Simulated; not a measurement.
Consider the redistribution: `CS[SiH](N)O` + `N[Si@H](F)N[Si@H](N)F` → `N[Si@H](O)N[Si@@H](N)F` + `CS[SiH](N)F`.

Calculated with an electronic-structure code (gas phase, PBE0-D4/def2-TZVP geometries, no zero-point term in ΔE). CCSD(T)/CBS adds triple-zeta CCSD(T) − MP2 to the extrapolated MP2 energy (def2 sets, frozen cores). DFT in def2-TZVPP. B3LYP here is the variant with VWN-RPA as its local correlation; programs differ in this. One conformer a species, not always the lowest.

| species | B3LYP energy (Eh) |
| --- | --- |
| `CS[SiH](N)O` | -860.23552 |
| `N[Si@H](F)N[Si@H](N)F` | -947.65631 |
| `N[Si@H](O)N[Si@@H](N)F` | -923.61266 |
| `CS[SiH](N)F` | -884.28183 |

Task: Work out ΔE.

Result: ΔE = (-923.61266) + (-884.28183) − (-860.23552) − (-947.65631) = -0.00266 Eh = -0.07 eV. CCSD(T)/CBS gives -0.06 eV.

Largest T1 diagnostic among the species: 0.011.

In def2-TZVPP, CCSD(T) changes the Hartree–Fock value by −0.06 eV (the triples alone add −0.01 eV) and MP2 changes it by −0.06 eV.

Wall-clock times of runs on species here: CCSD(T)/def2-TZVPP single point (4 runs), 7.5 s to 4 min each. They ran on 2 to 4 threads of AMD EPYC 7R13 or Arm Neoverse V1, plus one NVIDIA H100 GPU for 2 of the runs. Shared hosts and GPUs; development build.
